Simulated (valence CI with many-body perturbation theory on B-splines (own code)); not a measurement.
Ds XLVIII: electric-dipole lines

Method: relativistic CI+MBPT: three valence electrons over a frozen Dirac-Fock core [Kr] 4d10 4f14, radial functions for each j: 11 s, 11 p, 9 d, 7 f, 5 g, 2 h, 1 i, with the one-electron correlation potential Σ1, the two-electron term Σ2, the three-electron term Σ3, Breit, model QED; selected CI, second order for the rest (own B-spline code, finite nucleus).

The last digits are not significant, and no measured levels were compared; by estimate large intervals hold to a few tenths of a per cent, small ones and those within an open d or f shell to about a per cent. The list stops below the first excitations out of the core. The start configuration was taken from a lighter ion of the sequence.

Lines 1 to 9 of 9 in falling wavelength, among levels below 2973800 cm⁻¹, chosen from the strongest by gf and those to the six lowest levels. Wavelengths and rates use the calculated energies. Electric multipoles are in the length gauge, E1 and E2 with the static RPA response of the core. Weak lines are less certain than strong ones. Lines between different terms over intervals too small for the method are left out, as are lines whose strength nearly cancels. The highest levels of a list are the least certain.

Levels are named by their leading jj configuration (3d3/2^4 stands for four electrons in 3d with j = 3/2), which in mixed levels can hold well under half, so a name can repeat and another be missing. Letters in brackets count levels of one name in rising energy.

| λ vac (Å) | Upper | Lower | A (s⁻¹) | S (a.u.) |
| --- | --- | --- | --- | --- |
| 128.7 | (5s 5p1/2 5p3/2) J=3/2 [a] | (5s^2 5p3/2) J=3/2 | 4.90e+09 | 2.06e-02 |
| 119.3 | (5s 5p1/2 5p3/2) J=5/2 | (5s^2 5p3/2) J=3/2 | 2.79e+10 | 1.40e-01 |
| 114.3 | (5s 5p1/2^2) J=1/2 | (5s^2 5p1/2) J=1/2 | 6.38e+10 | 9.41e-02 |
| 109.8 | (5s 5p1/2 5p3/2) J=3/2 [b] | (5s^2 5p3/2) J=3/2 | 3.95e+10 | 1.03e-01 |
| 109.2 | (5s 5p1/2 5p3/2) J=1/2 | (5s^2 5p3/2) J=3/2 | 4.49e+10 | 5.77e-02 |
| 92.44 | (5s^2 5p3/2) J=3/2 | (5s 5p1/2^2) J=1/2 | 1.79e+08 | 2.79e-04 |
| 36.58 | (5s 5p1/2 5p3/2) J=3/2 [a] | (5s^2 5p1/2) J=1/2 | 4.50e+10 | 4.35e-03 |
| 34.87 | (5s 5p1/2 5p3/2) J=3/2 [b] | (5s^2 5p1/2) J=1/2 | 2.57e+12 | 2.15e-01 |
| 34.81 | (5s 5p1/2 5p3/2) J=1/2 | (5s^2 5p1/2) J=1/2 | 3.79e+12 | 1.58e-01 |

Time and hardware: the calculation behind this took 56 s on one thread of Intel Xeon 6975P-C (Granite Rapids). The host was shared with other jobs, which can slow a run.
